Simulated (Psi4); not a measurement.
The aim was a calculation of C6H13Te, charge +1, singlet, at a GFN2-xTB geometry (a state made from the parent by changing its charge) (all electrons, no relativity) with M06/STO-3G in Psi4.

Input for Psi4:
```
memory 2 GB

molecule mol {
1 3
  C     1.656399   -0.539508   -1.067834
  C     2.013942   -0.055649    0.260025
  C     2.103201   -0.954311    1.444128
  Te    0.003127    0.711603   -0.378160
  C    -1.287418   -0.941309    0.396203
  C    -2.384156   -1.200524   -0.620753
  C    -1.823214   -0.557548    1.762565
  H     2.157138   -0.114945   -1.928056
  H     1.382232   -1.581805   -1.175683
  H     2.676045    0.804293    0.296940
  H     1.429881   -1.805318    1.380462
  H     1.929745   -0.414801    2.373355
  H     3.123392   -1.340752    1.485924
  H    -0.619996   -1.805497    0.465087
  H    -2.988653   -2.040438   -0.281764
  H    -1.975394   -1.452658   -1.599184
  H    -3.041751   -0.338887   -0.723623
  H    -1.020174   -0.365128    2.473164
  H    -2.426661   -1.377317    2.149166
  H    -2.460936    0.322976    1.702551
}

set basis sto-3g
set reference uks
set scf_type pk

energy('m06')
print_variables()
```

What the program printed (banner, timings and long lists left out):

```
   => Loading Basis Set <=

    Name: STO-3G
    Role: ORBITAL
    Keyword: BASIS

         ---------------------------------------------------------
                                   SCF
               by Justin Turney, Rob Parrish, Andy Simmonett
                          and Daniel G. A. Smith
                              UKS Reference
         ---------------------------------------------------------

  ==> Geometry <==

    Molecular point group: c1
    Full point group: C1

    Geometry (in Angstrom), charge = 1, multiplicity = 3:

       Center              X                  Y                   Z               Mass
    ------------   -----------------  -----------------  -----------------  -----------------
         C            1.647553872144    -0.678363911105    -0.991728899617    12.000000000000
         C            2.005096872144    -0.194504911105     0.336130100383    12.000000000000
         C            2.094355872144    -1.093166911105     1.520233100383    12.000000000000
         TE          -0.005718127856     0.572747088895    -0.302054899617   129.906222748000
         C           -1.296263127856    -1.080164911105     0.472308100383    12.000000000000
         C           -2.393001127856    -1.339379911105    -0.544647899617    12.000000000000
         C           -1.832059127856    -0.696403911105     1.838670100383    12.000000000000
         H            2.148292872144    -0.253800911105    -1.851950899617     1.007825032230
         H            1.373386872144    -1.720660911105    -1.099577899617     1.007825032230
         H            2.667199872144     0.665437088895     0.373045100383     1.007825032230
         H            1.421035872144    -1.944173911105     1.456567100383     1.007825032230
         H            1.920899872144    -0.553656911105     2.449460100383     1.007825032230
         H            3.114546872144    -1.479607911105     1.562029100383     1.007825032230
         H           -0.628841127856    -1.944352911105     0.541192100383     1.007825032230
         H           -2.997498127856    -2.179293911105    -0.205658899617     1.007825032230
         H           -1.984239127856    -1.591513911105    -1.523078899617     1.007825032230
         H           -3.050596127856    -0.477742911105    -0.647517899617     1.007825032230
         H           -1.029019127856    -0.503983911105     2.549269100383     1.007825032230
[...]
      Ntotal   =  100.0001063104 ; deviation = 1.063e-04

   @Spin Contamination Metric:   6.847792628E-03
   @S^2 Expected:                2.000000000E+00
   @S^2 Observed:                2.006847793E+00
   @S   Expected:                1.000000000E+00
   @S   Observed:                1.000000000E+00

    Orbital Energies [Eh]
    ---------------------

    Alpha Occupied:

[...]
    Alpha Virtual:

[...]
      70A      0.405089

    Beta Occupied:

[...]
      49A     -0.439480

    Beta Virtual:

[...]
    Final Occupation by Irrep:
              A
    DOCC [    49 ]
    SOCC [     2 ]
    NA   [    51 ]
    NB   [    49 ]

  @UKS Final Energy: -6782.23158381101621

   => Energetics <=

    Nuclear Repulsion Energy =            712.5343106312899408
    One-Electron Energy =              -10739.6052962051435316
    Two-Electron Energy =                3397.8172270242539525
    DFT Exchange-Correlation Energy =    -152.9778252614170810
    Empirical Dispersion Energy =           0.0000000000000000
    VV10 Nonlocal Energy =                  0.0000000000000000
    Total Energy =                      -6782.2315838110162076

  UHF NO Occupations:
  HONO-2 :   49  A 1.9986309
  HONO-1 :   50  A 1.0000000
  HONO-0 :   51  A 1.0000000
  LUNO+0 :   52  A 0.0013691
  LUNO+1 :   53  A 0.0006764
  LUNO+2 :   54  A 0.0006081
  LUNO+3 :   55  A 0.0004381

Computation Completed

Properties will be evaluated at   0.000000,   0.000000,   0.000000 [a0]

Properties computed using the SCF density matrix

 Multipole Moments:

 ------------------------------------------------------------------------------------
     Multipole            Electronic (a.u.)      Nuclear  (a.u.)        Total (a.u.)
 ------------------------------------------------------------------------------------

 L = 1.  Multiply by 2.5417464519 to convert [e a0] to [Debye]
 Dipole X            :          1.7533301           -1.6882093            0.0651207
 Dipole Y            :         25.7377884          -26.5023923           -0.7646039
 Dipole Z            :        -14.5226266           14.5256409            0.0030143
 Magnitude           :                                                    0.7673779

 ------------------------------------------------------------------------------------

  Variable Map:
  ----------------------------------------------------------------------------
[...]
  Array Variable Map:
  ----------------------------------------------------------------------------
[...]
[...]
```

Q: Diagnose this run.

A: The multiplicity was typed as 3. The run ends without an error, but with the wrong result: -6782.23158 Eh against -6782.41752 Eh for the correct input (116.7 kcal/mol). Mend: 1 1.
```diff
 molecule mol {
-1 3
+1 1
 set basis sto-3g
-set reference uks
+set reference rks
 set scf_type pk
```
